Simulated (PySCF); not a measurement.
# Substituent effects on chemical shifts

Parent skeleton `[CH2:1]=[CH:2][O:3][SiH3:4]`; one hydrogen on atom 4 is replaced by X. Hydrogens on one atom are averaged.

Level of theory: PBE0-D3(BJ)/def2-SVP structure, NMR shieldings at PBE0/pcSseg-1/GIAO, in PySCF 2.14.0 with density-fitted response routines (fast rotation and ring inversion assumed for equivalent nuclei, isolated molecule, relativity neglected, one computed conformer).

References, each an isolated molecule treated in the same way: ¹³C, ²⁹Si, ¹H against TMS; ¹⁷O vs H2O.

Parent (X = H): C1 94.3, C2 158.7, O3 105.5, Si4 -36.8, H(C1) 4.31, H(C2) 6.60, H(Si4) 4.86 ppm. Effects are Δδ = δ(X) − δ(H), positive for deshielding.

**Question.** Give Δδ (ppm) for X = SSiH3, OiPr, COOH, SCH3, CH2CN, allyl, cBu, BMe2, COCH3.

**Answer.** 
```
    X             SMILES    C1    C2     O3    Si4  H(C1)  H(C2)  H(Si4)
SSiH3  C=CO[SiH2]S[SiH3]  +0.9  -0.9  +16.1  +32.2  +0.01  -0.02   +0.61
 OiPr   C=CO[SiH2]OC(C)C  +1.1  -2.5  +29.5   +3.1  -0.10  -0.16   +0.14
 COOH   C=CO[SiH2]C(=O)O  +8.0  -4.4   -1.5   -8.6  +0.44  +0.92   +0.14
 SCH3       C=CO[SiH2]SC  +0.6  -0.9  +11.5  +33.4  +0.00  -0.05   +0.55
CH2CN     C=CO[SiH2]CC#N  +1.8  -1.4  +10.1  +18.5  +0.11  -0.08   +0.18
allyl     C=CC[SiH2]OC=C  +5.3  -3.5   +9.8  +34.4  +0.31  -0.23   +0.01
  cBu   C=CO[SiH2]C1CCC1  -0.1  -0.2  +14.0  +19.4  +0.02  -0.03   +0.04
 BMe2    C=CO[SiH2]B(C)C  -1.6  +1.6   +6.2   +9.5  -0.31  +0.22   +0.23
COCH3   C=CO[SiH2]C(C)=O  +7.3  -6.2   +3.8  -14.1  +0.45  -0.16   -0.27
```

**Question.** Which position responds most, and to which substituents?

**Answer.** Si4: from -14.1 ppm with COCH3 to +34.4 ppm with allyl.

Experimental scales use liquid or dissolved standards, which lie at an offset from isolated H2O (liquid H2O: subtract about 36 ppm).

Timing: 10 timed runs behind this (PBE0/pcSseg-1 NMR shielding; inputs of 10 to 20 atoms) took 6.1 to 65 s of wall time each (median 27 s), on one thread of various Arm Neoverse and Intel Xeon processors. The hosts were shared with other jobs.
